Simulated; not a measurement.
Ligand exchange: H2 + AuSH → H2S + AuH

Species: H2, singlet; AuSH `[SH][Au]`, singlet; H2S `S`, singlet; AuH, singlet. The partners trade H for SH: H–H and Au–SH bonds give way to H–SH and Au–H.

Shapes, held fixed at every level: PBE0-D4/def2-TZVP. Programs: an electronic-structure code. The zero-point and thermal change to 298 K, harmonic and unscaled (PBE0-D4/def2-TZVP), is +3.3 kJ/mol.

(1) Estimate ΔH(298 K) of this reaction.

## Answers

(1) The highest level, CCSD(T)/def2-TZVPP, gives ΔH(298 K) = +6.0 kJ/mol; the levels span -7.4 to +15.2. They disagree on the sign: 7 of 8 are positive. The column of differences is taken from that level and isn't an error. No measured value is set beside it here. T1 is large for AuSH (0.025), AuH (0.027), so single-reference values are less sure there. For atoms past krypton def2 sets carry core potentials with scalar relativity. Outer-core shells of Au are correlated in most correlated rows, in sets that cover them unevenly. Core time is wall time times threads, on shared x86 and Arm servers, and rough.

```tsv
level	kind	ΔH(298 K) (kJ/mol)	less CCSD(T)/def2-TZVPP	core time (sum over the molecules)
HF/def2-SVP	Hartree–Fock	+5.0	-1.0	–
PBE-D4/def2-TZVPP	GGA	+12.6	+6.6	5.5 s
BHLYP-D4/def2-TZVPP	global hybrid	+15.2	+9.2	2.6 min
PBE0-D4/def2-TZVPP	global hybrid	+12.7	+6.7	6.1 s
wB97M-V/def2-TZVPP	range-separated hybrid	+15.0	+9.0	16 s
wB97X-V/def2-TZVPP	range-separated hybrid	+14.4	+8.4	12 s
MP2/def2-SVP	perturbation theory	-7.4	-13.4	–
CCSD(T)/def2-TZVPP	coupled cluster or CI	+6.0	0.0	22 s
```

Timing: 32 timed runs behind this (inputs of 2 to 3 atoms) took 0.05 to 75 s of wall time each (median 0.76 s), on 2 threads of AMD EPYC 7R13 (where recorded). Among them: PBE-D4/def2-TZVPP single point (4 runs), 0.1 to 1.7 s each; PBE0-D4/def2-TZVP vibrational analysis (4 runs), 0.15 to 16 s each. The times give a sense of scale, and aren't a controlled comparison. Some hosts were shared, and the program was a development build.
